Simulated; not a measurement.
One reagent, a row of partners

Four-centre ligand exchange: H₂ meets different compounds of Si. Each row is one chosen step, not always the lowest open to these reactants.

Gas-phase electronic energies, without zero-point energy, by CCSD(T) at an estimated basis limit (MP2 extrapolated from triple and quadruple zeta, plus CCSD(T) − MP2 in triple zeta); the program, def2-TZVPP and QZVPP, frozen cores, on PBE0-D4/def2-TZVP structures. Extrapolation: Hartree–Fock as exp(−7.88 √X), correlation as X^−2.97. All energies, in kcal/mol, count from the separated reactants, without counterpoise correction; the start and end structures are the complexes reached by relaxing down from the saddle, and deeper ones may exist. Brackets give SMILES, or, where every atom is bracketed, only which atoms are joined. Steps whose reference was doubtful or whose search ended elsewhere are left out.

| reactants | products | broken | formed | start structure | saddle | end structure | saddle by PBE0-D4/TZ |
| --- | --- | --- | --- | --- | --- | --- | --- |
| C₃H₁₀Si (C[SiH](C)C) + H₂ | C₂H₈Si (C[SiH2]C) + CH₄ | C–Si, H–H | C–H, H–Si | -0.45 | 71.16 | -6.42 | 65.18 |
| Si₃H₈ ([SiH3][SiH2][SiH3]) + H₂ | Si₂H₆ ([SiH3][SiH3]) + SiH₄ | H–H, Si–Si | H–Si, H–Si | -0.54 | 70.88 | -4.44 | 65.04 |
| SiNH₄Cl ([NH2][SiH2][Cl]) + H₂ | SiH₃Cl ([SiH3][Cl]) + NH₃ | H–H, N–Si | H–N, H–Si | -0.74 | 53.47 | 4.92 | 46.71 |
| SiNH₃F₂ ([NH2][SiH]([F])[F]) + H₂ | SiH₂F₂ ([F][SiH2][F]) + NH₃ | H–H, N–Si | H–N, H–Si | -0.36 | 50.66 | 7.67 | 43.81 |
| SiN₂H₆ ([NH2][SiH2][NH2]) + H₂ | SiNH₅ ([NH2][SiH3]) + NH₃ | H–H, N–Si | H–N, H–Si | -0.72 | ? | 8.35 | 40.02 |
| CH₅FSi ([CH3][SiH2][F]) + H₂ | CH₆Si ([CH3][SiH3]) + HF | F–Si, H–H | F–H, H–Si | -0.57 | 60.40 | 25.64 | 54.08 |

Q: Fit a straight line of the saddle against the PBE0-D4 saddle to the 5 complete rows, and use it to predict the missing value.

A: Means: x̄ = 54.96, ȳ = 61.31. Σ(x − x̄)(y − ȳ) = 381.4 and Σ(x − x̄)² = 399.2, so the slope is 0.955 (correlation 1.00). For x = 40.02: y = 61.31 + 0.955 × (40.02 − (54.96)) = 47.04 kcal/mol. The calculation gives 46.87 kcal/mol, so the line misses by 0.17 kcal/mol (this x lies outside the fitted range).

Above its own start structure that saddle lies 47.59 kcal/mol.

Q: How do the PBE0-D4 saddles lie against the coupled-cluster estimate?

A: All lower, by 5.84 to 6.85 kcal/mol.

No T1 diagnostic of these runs exceeds 0.015.

For scale, one of the runs: CCSD(T)/def2-TZVPP, 303 basis functions, launched by `dft run in.yaml --threads 8 --pin off --events-out ev --progress --plain --max-ram 19148MiB`. Time: 2.7 min of wall clock on 8 CPU threads of an Arm Neoverse V1; the host was shared. Peak host memory: 11 GiB.
